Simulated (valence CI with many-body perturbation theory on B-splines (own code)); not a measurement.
# Fm LXXXV in brief

Computed by valence CI with perturbative core correlation (CI+MBPT): six valence electrons over a frozen Dirac-Fock core [Ne], a basis of 9 s, 9 p, 8 d, 6 f, 3 g, 1 h functions for each j, with the one-electron correlation potential Σ1 (screened to all orders), the two-electron term Σ2, the three-electron term Σ3, Breit, model QED; selected single and double excitations, second order for the rest, scaled by the run's own slope (own B-spline code, finite nucleus).

No measured spectrum was set against this ion. As an estimate, large intervals hold to a few tenths of a per cent, small ones and those within an open d or f shell to about a per cent. Among the levels kept, up to 1400 cm⁻¹ of a level comes from second order outside the variational space, and about a tenth of that is noise between levels of different J, which matters for small intervals.

Levels are named by their leading jj configuration (3d3/2^4 stands for four electrons in 3d with j = 3/2), which in mixed levels can hold well under half, so a name can repeat and another be missing.

Rates and lifetimes use the calculated energies. Strong lines usually hold to 10 to 20 %, long lifetimes can be off by a factor of two.

**Question.** What is the ground level?

**Answer.** (3s^2 3p1/2^2 3p3/2^2) J=2, composition 67 % 3s2 3p4 3P + 33 % 3s2 3p4 1D, g = 1.311.

**Question.** What are the static dipole polarisabilities of the lowest levels?

**Answer.** (3s^2 3p1/2^2 3p3/2^2) J=2 0.000680; (3s^2 3p1/2^2 3p3/2^2) J=0 0.000678 bohr³, of which the core gives 1.07e-05.

**Question.** How well does LS coupling describe the low levels?

**Answer.** Among the lowest 20 levels the leading LS term, summed over configurations, holds 45 % on average. For single configurations the figures are 45 % in LS and 100 % in jj coupling. Terms mix most in the J = 2 level at 8579.7 × 10³ cm⁻¹, where the leading one holds 23 %.

**Question.** Among levels below 18641 × 10³ cm⁻¹, which E1 lines absorb most strongly from the ground level?

**Answer.** to (3s^2 3p1/2 3p3/2^2 3d3/2) J=2 at 0.6229 nm, f = 0.397; to (3s^2 3p1/2 3p3/2^2 3d3/2) J=3 at 0.6279 nm, f = 0.342; to (3s^2 3p1/2 3p3/2^2 3d3/2) J=1 at 0.6132 nm, f = 0.176.

**Question.** What is the ionisation energy?

**Answer.** 12220 eV; NIST lists 12220 ± 200 eV (theoretical).

**Question.** Where does the other parity begin?

**Answer.** At (3s^2 3p1/2^2 3p3/2 3d3/2) J=2, 2811.8 × 10³ cm⁻¹.

**Question.** Name the longest-lived excited levels whose lifetime is computed, and their main decay.

**Answer.** (3s^2 3p1/2^2 3p3/2 3d3/2) J=0 at 2925.4 × 10³ cm⁻¹ lives 369 ms, mostly by M1 to (3s^2 3p1/2^2 3p3/2 3d3/2) J=1; (3s^2 3p1/2^2 3p3/2^2) J=0 at 237.71 × 10³ cm⁻¹ lives 38.5 ms, mostly by E2 to (3s^2 3p1/2^2 3p3/2^2) J=2; (3s^2 3p1/2^2 3p3/2 3d5/2) J=4 at 5444.3 × 10³ cm⁻¹ lives 5.67 ns, mostly by M1 to (3s^2 3p1/2^2 3p3/2 3d3/2) J=3.

Timing: the run behind this took 12 min (wall time) on one thread of Intel Xeon at 2.3 GHz. The host was shared, so the time is rough.
